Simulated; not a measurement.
One geometry of Cu(CNMe)(OH) (C₂H₄CuNO), several levels of theory.

```yaml
crystal:
  periodic: [false, false, false]
  atoms:
    - {symbol: Cu, position_ang: [-0.018458, 0.068563, -2.162762]}
    - {symbol: C, position_ang: [-0.038748, 0.087289, -0.358568]}
    - {symbol: N, position_ang: [-0.044857, 0.084444, 0.809600]}
    - {symbol: C, position_ang: [-0.053475, 0.084448, 2.214175]}
    - {symbol: H, position_ang: [-0.568885, 0.981905, 2.586617]}
    - {symbol: H, position_ang: [0.977284, 0.080427, 2.598162]}
    - {symbol: H, position_ang: [-0.576785, -0.807771, 2.588289]}
    - {symbol: O, position_ang: [-0.024829, 0.106408, -3.939206]}
    - {symbol: H, position_ang: [0.348754, -0.685712, -4.336307]}
basis:
  gaussian: {orbitals: def2-TZVP, initial_orbitals: start.molden}
hamiltonian: {xc: pbe0, dispersion: d4}
scf: {omitted_lower_state_checks: [starts]}
output: {forces: true, orbitals: {seedname: orbitals}}
```

The file start.molden holds the orbitals of an earlier run on this structure, at another level or in another basis.

```sh
$ dft run in.yaml --threads 4 --pin off --events-out ev --progress --plain --max-ram 3916MiB
```

Shortened log:

```
Functional definition: PBE0
1384 factors; their error is unknown
mean field evaluation 1: about -50302.1453 eV, gradient 1.6e2 eV
mean field evaluation 2: about -50306.0683 eV, gradient 5.2e0 eV
mean field evaluation 4: about -50306.2403 eV, gradient 4.8e-1 eV
mean field evaluation 8: about -50306.2406 eV, gradient 2.0e-5 eV
mean field -50306.24056176 eV, -1848.7202418503 hartree, gradient 2.0e-5 eV, S^2 0.000000; 0 other end points of the search recorded, 0 dependent functions left out
reference -50306.24059986 eV, -1848.7202432504 hartree; 30, 30 occupied and 163, 163 virtual orbitals, 1384 factors
Total energy: -50306.36619366 eV, -1848.7248587372 hartree
Atom 0 at    -0.018458     0.068563    -2.162762 Å, force     0.010644    -0.025505     0.191965 eV/Å
Atom 1 at    -0.038748     0.087289    -0.358568 Å, force    -0.015342     0.019780     0.969028 eV/Å
Atom 2 at    -0.044857     0.084444     0.809600 Å, force     0.005546     0.003024    -1.067062 eV/Å
Atom 3 at    -0.053475     0.084448     2.214175 Å, force    -0.002297    -0.000924     0.421347 eV/Å
Atom 4 at    -0.568885     0.981905     2.586617 Å, force     0.132180    -0.229658    -0.132274 eV/Å
Atom 5 at     0.977284     0.080427     2.598162 Å, force    -0.261653     0.002349    -0.135310 eV/Å
Atom 6 at    -0.576785    -0.807771     2.588289 Å, force     0.131951     0.227122    -0.132427 eV/Å
Atom 7 at    -0.024829     0.106408    -3.939206 Å, force     0.070703    -0.148938    -0.146131 eV/Å
Atom 8 at     0.348754    -0.685712    -4.336307 Å, force    -0.071731     0.152750     0.030863 eV/Å
Dipole moment:     0.089766    -0.215667     1.757384 e Å
Checks for a lower state left out: starts
```

Run time 3.7 s (4 threads of Arm Neoverse V1 on a shared host).

First input, but with `gaussian: {orbitals: def2-TZVPD, initial_orbitals: start.molden}`, `output: {orbitals: {seedname: orbitals}}` (abridged; 3.4 s):

```
Functional definition: PBE0
mean field -50306.35120223 eV, -1848.7243078125 hartree, gradient 2.5e-5 eV, S^2 0.000000
Total energy: -50306.47683780 eV, -1848.7289248343 hartree
Checks for a lower state left out: starts
```

First input, but with `hamiltonian: {xc: {name: BHLYP}, dispersion: d4}`, `output: {orbitals: {seedname: orbitals}}` (abridged; 3 s):

```
Functional definition: BHLYP
mean field -50314.23679296 eV, -1849.0140979266 hartree, gradient 1.3e-5 eV, S^2 0.000000
Total energy: -50314.41824842 eV, -1849.0207662919 hartree
Checks for a lower state left out: starts
```

The first input with `hamiltonian: {xc: pbe, dispersion: d4}`, `output: {orbitals: {seedname: orbitals}}` (abridged; 1.9 s):

```
Functional definition: PBE
mean field -50306.61247985 eV, -1848.7339095880 hartree, gradient 2.2e-5 eV, S^2 0.000000
Total energy: -50306.76144997 eV, -1848.7393841389 hartree
Checks for a lower state left out: starts
```

The first input with `hamiltonian: {xc: {name: wB97X-V}}`, `output: {orbitals: {seedname: orbitals}}` (abridged; 7 s):

```
Functional definition: wB97X-V
mean field -50313.21995925 eV, -1848.9767299773 hartree, gradient 1.5e-5 eV, S^2 0.000000
Total energy: -50313.21995674 eV, -1848.9767298847 hartree
Checks for a lower state left out: starts
```

The first input with `hamiltonian: {xc: {name: revPBE}, dispersion: d4}`, `output: {orbitals: {seedname: orbitals}}` (abridged; 2.6 s):

```
Functional definition: revPBE
mean field -50315.50661015 eV, -1849.0607628478 hartree, gradient 2.2e-5 eV, S^2 0.000000
Total energy: -50315.98188049 eV, -1849.0782287104 hartree
Checks for a lower state left out: starts
```

As the first input, with `gaussian: {orbitals: def2-SVP, initial_orbitals: start.molden}`, `hamiltonian: {xc: pbe, dispersion: d4}`, `output: {orbitals: {seedname: orbitals}}` (abridged; 1.1 s):

```
Functional definition: PBE
mean field -50292.94074032 eV, -1848.2314824271 hartree, gradient 7.7e-5 eV, S^2 0.000000
Total energy: -50293.08972155 eV, -1848.2369573863 hartree
Checks for a lower state left out: starts
```

Geometry: PBE0-D4/def2-SVP.
